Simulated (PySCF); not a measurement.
Geometry (Å), X unknown:
```json
{"atom": "X1", "x": "0.00", "y": "0.00", "z": "0.00"}
{"atom": "C2", "x": "-0.01", "y": "0.00", "z": "2.01"}
{"atom": "O3", "x": "-0.02", "y": "0.00", "z": "3.15"}
{"atom": "C4", "x": "0.01", "y": "0.00", "z": "-2.01"}
{"atom": "O5", "x": "0.02", "y": "0.01", "z": "-3.15"}
{"atom": "C6", "x": "2.01", "y": "0.01", "z": "0.01"}
{"atom": "O7", "x": "3.15", "y": "0.01", "z": "0.01"}
{"atom": "C8", "x": "-2.01", "y": "-0.01", "z": "-0.01"}
{"atom": "O9", "x": "-3.15", "y": "-0.01", "z": "-0.01"}
{"atom": "C10", "x": "-0.01", "y": "2.01", "z": "0.00"}
{"atom": "O11", "x": "-0.02", "y": "3.15", "z": "0.01"}
{"atom": "C12", "x": "0.01", "y": "-2.01", "z": "0.00"}
{"atom": "O13", "x": "0.02", "y": "-3.15", "z": "0.00"}
```

Total charge 0, multiplicity 1, GFN2-xTB geometry.

GIAO shieldings of the other atoms, PBE, x2c-TZVPall-2c with free s on X and pcSseg-1 elsewhere, two-component X2C with screened spin–orbit coupling, IEF-PCM dichloromethane (PySCF).

```tsv
atoms	spin-free (ppm)	with spin–orbit (ppm)
O3/O5/O7/O9/O11/O13	-58.7	-60.3
C2/C4/C6/C8/C10/C12	-17.8	-9.2
```

The difference holds spin–orbit coupling.

What is X, and roughly what is its own shielding with spin–orbit coupling?

Answers

X is tungsten (W); σ = 8637 ppm at X1. The compound is SMILES [O+]#[C-]->[W](<-[C-]#[O+])(<-[C-]#[O+])(<-[C-]#[O+])(<-[C-]#[O+])<-[C-]#[O+], C6O6W.

Run times: of two timed runs behind this (inputs of 13 atoms), the shorter took 3.6 min of wall time and the longer 5.2 min, on one thread of Intel Xeon Platinum 8259CL. The hosts were shared, so the times are rough.
